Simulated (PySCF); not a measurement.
# NMR parameters of HgF2

HgF2, F2Hg, point group D∞h.

Bonds: Hg1-F2 1.916 Å, Hg1-F3 1.916 Å.

GIAO calculations in PySCF on the PBE0-D3(BJ)/def2-SVP structure: isolated species, scalar relativity only through the core potential, equivalent atoms averaged; basis pcSseg-1 (def2-TZVP on Hg).

Q: Give the isotropic shieldings (ppm) with KT2, PBE0.

A: 
```tsv
atoms	environment	KT2	PBE0
F2/F3	fluorine bonded to Hg	363.1	425.4
HOMO–LUMO gap (eV)	–	4.96	7.85
```

Q: And the chemical shifts, against references computed in the same way?

A: 
```json
{"atoms": "F2/F3", "nucleus, reference": "19F, CFCl3", "KT2": "-224.5", "PBE0": "-248.1"}
```

Q: Which part of the shielding of F2/F3 depends on the functional?

A: Diamagnetic: KT2 473, PBE0 472 ppm; paramagnetic: KT2 -110, PBE0 -47 ppm. The diamagnetic part, set mainly by inner electrons, hardly moves; the paramagnetic part goes with low-lying magnetically allowed excitations and carries the spread.

Hg is described by an effective core potential, so it has no shielding of its own here; spin–orbit effects on the atoms bonded to it, which can be large, are absent, and the values of these neighbours are rough. Unscaled 19F shifts against computed CFCl3 carry errors that often reach 10 to 50 ppm.

Wall-clock times with 3 atoms in the input: PBE0/pcSseg-1 Hg:def2-TZVP NMR shielding, 2.7 s; KT2/pcSseg-1 Hg:def2-TZVP NMR shielding, 3.6 s. They ran on one thread (processor not recorded). The times give a sense of scale, and aren't a controlled comparison.
